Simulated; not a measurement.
The neptunium ion Np37+, 56 electrons, occupied as [Kr] 4d10 4f10. Calculated with a radial shooting solver on a logarithmic mesh with Libxc functionals: scalar-relativistic Kohn-Sham, BLYP, spin-polarised, spherical densities, finite nucleus; open shells are filled with parallel spins first (spin-orbit coupling, left out, can overturn this in heavy ions); Fermi nuclear charge, rms radius 5.7436 fm.

Radial electron density D(r) = 4 pi r^2 rho(r):

r (bohr)   D(r) (e/bohr)  spin D(r)
0.0005383          10.14  -0.000104
0.0006118          12.10  -0.000123
0.0006953          14.41  -0.000146
0.0007903          17.11  -0.000173
0.0008982          20.26  -0.000204
0.001021           23.92  -0.000240
0.00116            28.14  -0.000281
0.001319           32.98  -0.000328
0.001499           38.50  -0.000380
0.001703           44.71  -0.000438
0.001936           51.65  -0.000502
0.002218           59.80  -0.000575
0.002521           68.15  -0.000648
0.002865           77.05  -0.000725
0.003256           86.35  -0.000803
0.003701           95.80  -0.000881
0.004207           105.1  -0.000956
0.004781           113.8   -0.00103
0.005434           121.6   -0.00110
0.006176           127.9   -0.00117
0.007019           132.3   -0.00125
0.007978           134.4   -0.00135
0.009067           134.2   -0.00149
0.01031            131.8   -0.00172
0.01171            127.8   -0.00207
0.01331            123.1   -0.00259
0.01513            119.3   -0.00332
0.0172             117.8   -0.00429
0.01954            120.2   -0.00546
0.02221            127.4   -0.00674
0.02525            139.1   -0.00788
0.02869            153.7   -0.00843
0.03287            169.0   -0.00755
0.03736            179.4   -0.00402
0.04246            182.6    0.00443
0.04826            177.3     0.0221
0.05485            165.7     0.0575
0.06234            152.7      0.126
0.07085            144.7      0.258
0.08053            146.1      0.501
0.09153            156.3      0.928
0.104              168.6       1.64
0.1182             173.6       2.73
0.1344             164.5       4.29
0.1527             142.7       6.33
0.1736             117.8       8.72
0.1973             101.7       11.2
0.2242             99.95       13.2
0.2548             107.5       14.3
0.2896             112.5       14.1
0.3292             105.2       12.4
0.3741             84.60       9.81
0.4252             57.45       6.81
0.4872             31.25       3.96
0.5537             14.45       2.00
0.6293             5.428      0.844
0.7153             1.629      0.288
0.8129            0.3828     0.0772
0.9239           0.06912     0.0158
1.05            0.009294    0.00238
1.193          0.0008680   0.000245

D(r) has 4 maxima, at r = 0.00837, 0.0418, 0.116, 0.290 bohr, and minima at 0.0171, 0.0743, 0.214 bohr, inside which lie 1.84, 10.89, 30.42 electrons.

Timing: the run behind this needed 0.24 s of wall time on one thread (processor not recorded).
